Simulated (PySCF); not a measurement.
## Steps of a relaxation of Yb(CN)3

Yb(CN)3 (singlet in the valence; each metal's 4f electrons, 13 of them, lie in its core potential, out of spins and levels). PySCF 2.14.0, RKS PBE0, Yb lcecp-1-SVP with ECP59, C def2-SVP, N def2-SVP; non-relativistic Hamiltonian with scalar-relativistic core potentials where named; density fitting; no spin-orbit coupling. Origin of the start: template. Columns: position (Å) and force (eV/Å). Energies are counted from the last step; some of the 6 steps are shown. Forces carry noise of the integration grid, about 0.01 to 0.03 eV/Å.

Run from Python with OMP_NUM_THREADS=2. Where DIIS fails, smearing, a level shift and second-order steps follow.
It took 26 s on 2 threads of Arm Neoverse V1 (shared host), from the converged density of the start.

```xyz
7
step 0  E = 0.149 eV
Yb    0.0000    0.0000    0.0000     0.01    0.00    0.00
C     2.3916    0.0000    0.0000    -0.49    0.00    0.00
N     3.5616    0.0000    0.0000    -0.51    0.00    0.00
C    -1.1958    2.0712    0.0000     0.24   -0.43    0.00
N    -1.7808    3.0845    0.0000     0.25   -0.44    0.00
C    -1.1958   -2.0712    0.0000     0.24    0.43    0.00
N    -1.7808   -3.0845    0.0000     0.25    0.44    0.00
```

```xyz
7
step 2  E = 0.012 eV
Yb    0.0000    0.0000    0.0000     0.01    0.00    0.00
C     2.2850    0.0000    0.0000     0.97    0.00    0.00
N     3.4577    0.0000    0.0000    -0.79    0.00    0.00
C    -1.1425    1.9789    0.0000    -0.49    0.84    0.00
N    -1.7289    2.9945    0.0000     0.39   -0.68    0.00
C    -1.1425   -1.9789    0.0000    -0.49   -0.84    0.00
N    -1.7289   -2.9945    0.0000     0.39    0.68    0.00
```

```xyz
7
step 3  E = 0.001 eV
Yb    0.0000    0.0000    0.0000     0.01    0.00    0.00
C     2.2982    0.0000    0.0000    -0.19    0.00    0.00
N     3.4626    0.0000    0.0000     0.20    0.00    0.00
C    -1.1491    1.9903    0.0000     0.09   -0.16    0.00
N    -1.7313    2.9987    0.0000    -0.10    0.17    0.00
C    -1.1491   -1.9903    0.0000     0.09    0.16    0.00
N    -1.7313   -2.9987    0.0000    -0.10   -0.17    0.00
```

Question: Where does the relaxation end?

Answer: It converges at step 5 in D3h:
```xyz
7
step 5  E = 0
Yb    0.0000    0.0000    0.0000
C     2.2992    0.0000    0.0000
N     3.4652    0.0000    0.0000
C    -1.1496    1.9911    0.0000
N    -1.7326    3.0010    0.0000
C    -1.1496   -1.9911    0.0000
N    -1.7326   -3.0010    0.0000
```

Question: How did the contacts change?

Answer: 
```csv
contact,start (Å),end (Å)
Yb1–C2 (CN),2.392,2.299
Yb1–C4 (CN),2.392,2.299
Yb1–C6 (CN),2.392,2.299
```


An lcecp potential fixes the number of 4f electrons, so in runs with it no electron can move into or out of that shell.
